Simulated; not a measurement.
Harmonic frequencies (cm⁻¹) at PBE0-D4/def2-TZVP from the program: 85, 98, 134, 197, 239, 291, 375, 490, 508, 538, 562, 606, 633, 685, 799, 863, 908, 1256, 1344, 1450, 1453, 2105, 2190, 2225, 3066, 3155, 3174.

Problem. Which molecule is it?
A. `[CH3][GeH]1[SiH2][B]1F`
B. `C=C(N)N`
C. `[F][Ge]1([SiH3])[BH][CH2]1`
D. `[F][GeH]1[CH2][B]1[SiH3]`

Solution. A.

Wall-clock times of runs on species here: PBE0-D4/def2-TZVP vibrational analysis (4 runs), 92 s to 3.6 min each. They ran on 2 to 4 threads of various Arm Neoverse and Intel Xeon processors. Shared hosts; development build.
